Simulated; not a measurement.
All-electron atom: Dy+ in [Xe] 4f10.5 6s0.5 (fractional occupations, a model configuration). All-electron calculation, scalar-relativistic Kohn-Sham, MS2 meta-GGA, spin-polarised, spherical densities, finite nucleus; open shells are filled with parallel spins first (spin-orbit coupling, left out, can overturn this in heavy ions); meta-GGA in the generalised Kohn-Sham scheme; Fermi nuclear charge, rms radius 5.2218 fm. Program: a radial shooting solver on a logarithmic mesh with Libxc functionals.

Local quantities along the radius. ELF = 1/(1 + alpha^2) is the electron localisation function; alpha = (tau - tau_W)/tau_unif compares the Pauli kinetic energy density with that of the uniform gas (summed over spins); -r V(r) is the screened charge that the Kohn-Sham potential of spin up presents (atomic units); s = |grad rho|/(2 (3 pi^2)^(1/3) rho^(4/3)) is the reduced gradient; 4 pi r^2 rho is in e/bohr. tau is taken from the large components.

r (bohr)	ELF	alpha	-r V(r)	s	4 pi r^2 rho
0.001635	0.999	0.02576	65.41	0.6821	10.21
0.002233	0.999	0.02855	65.18	0.6167	16.29
0.003027	0.999	0.03321	64.88	0.5770	24.98
0.004135	0.998	0.04145	64.46	0.5579	37.25
0.005604	0.997	0.05589	63.91	0.5591	52.24
0.007656	0.993	0.08466	63.17	0.5814	68.89
0.01038	0.979	0.1448	62.24	0.6247	82.47
0.01418	0.921	0.2926	61.02	0.6863	88.54
0.01921	0.705	0.6468	59.02	0.7252	84.87
0.02625	0.382	1.271	57.15	0.6249	78.43
0.03557	0.361	1.331	54.61	0.3737	83.78
0.04859	0.621	0.7813	51.59	0.2826	105.1
0.06586	0.744	0.5860	47.98	0.3860	118.0
0.08997	0.537	0.9284	43.40	0.4942	102.1
0.1219	0.343	1.384	38.62	0.3199	88.78
0.1666	0.634	0.7597	33.44	0.2350	103.1
0.2258	0.715	0.6315	27.95	0.4604	90.95
0.3084	0.271	1.640	22.33	0.5312	50.89
0.418	0.484	1.032	17.12	0.1581	50.43
0.5711	0.717	0.6276	12.36	0.3701	51.30
0.7739	0.463	1.078	8.338	0.5984	28.51
1.057	0.350	1.364	5.528	0.5231	14.90
1.433	0.572	0.8646	3.733	0.6043	9.535
1.958	0.469	1.063	2.602	1.036	4.144
2.653	0.123	2.676	1.916	1.700	1.159
3.625	0.053	4.233	1.633	2.004	0.3149
4.912	0.111	2.836	1.450	2.878	0.1052
6.711	0.053	4.212	1.335	6.643	0.01936
9.095	0.002	25.19	1.173	21.12	0.001318

On this mesh the ELF has minima near r = 0.031, 0.12, 0.36, 0.91, 3.6 bohr, which separate the shells, and maxima near 0.066 (0.74), 0.19 (0.73), 0.57 (0.72), 1.7 (0.58), 4.9 (0.11).

Self-consistent cycle (total energy in hartree, residual of the potential): 1: -12148.30853, 8e+00; 2: -12154.43734, 3e+00; 3: -12155.31625, 1e+00; 4: -12154.63730, 2e+00; 5: -12155.57332, 4e-01; 6: -12155.58366, 3e-01; 7: -12155.60521, 1e-01; 8: -12155.60958, 9e-03; 9: -12155.60959, 5e-04; 10: -12155.60959, 1e-04; 11: -12155.60959, 5e-04; 12: -12155.60959, 1e-04; 13: -12155.60959, 3e-05; 14: -12155.60959, 4e-06.

The calculation behind this needed 0.4 s (wall time) on one thread (processor not recorded).
